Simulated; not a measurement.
Ideal-gas functions of C3H3NSi, SMILES `C#C[SiH2]C#N` at 400 K and 1 bar, from a frequency run at PBE0-D4/def2-TZVP.

Molar mass 81.15 g/mol, point group Cs (symmetry number 1), electronic degeneracy 1, moments of inertia 53.377, 222.775, 270.137 u Å². Harmonic wavenumbers (cm⁻¹, unscaled): 97, 220, 250, 257, 403, 597, 618, 669, 736, 741, 748, 853, 935, 2173, 2271, 2276, 2339, 3463.

Use S(trans) = R[1.5 ln M + 2.5 ln T − 1.1517]; rotational temperatures θ = 24.2544 K / I; S(rot) = R[ln(√π/σ · √(T³/θAθBθC)) + 1.5]; for each mode x = 1.438777 ν̃/T, S = R[x/(eˣ − 1) − ln(1 − e⁻ˣ)] and H = RT x/(eˣ − 1); 1 cm⁻¹ = 0.0119627 kJ/mol; R = 8.31446 J/(mol·K).

**Question.** By hand: the entropy, in J/(mol·K).

**Answer.** Translation 169.8. Rotation: θ = 0.4544, 0.1089, 0.0898 K, giving 114.5. Vibration, mode by mode: 17.11, 10.47, 9.47, 9.26, 5.92, 3.39, 3.20, 2.77, 2.29, 2.26, 2.21, 1.64, 1.30, 0.03, 0.02, 0.02, 0.02, 0.00, in all 71.4. Electronic 0.0. Sum 355.7 J/(mol·K).

**Question.** By hand: H − E and G − E in kJ/mol, counted from the electronic energy.

**Answer.** Zero-point energy ½ × 19646 × 0.0119627 = 117.5; thermal vibration 16.1; translation, rotation and pV give 4 RT = 13.3. H − E = 146.9 kJ/mol, and G − E = 146.9 − 400 × 355.7/1000 = 4.6 kJ/mol.

Vibration gives 20 % of the entropy, 17.1 J/(mol·K) of it from the mode under 150 cm⁻¹: soft modes count most, and the harmonic formula is weakest for them.

Wall times of runs on this molecule (8 atoms): PBE0-D4/def2-TZVP relaxation, 23 s; PBE0-D4/def2-TZVP vibrational analysis, 2.3 min. They ran on 2 threads of Arm Neoverse V2. The hosts were shared, so the times are rough. The program was a development build.
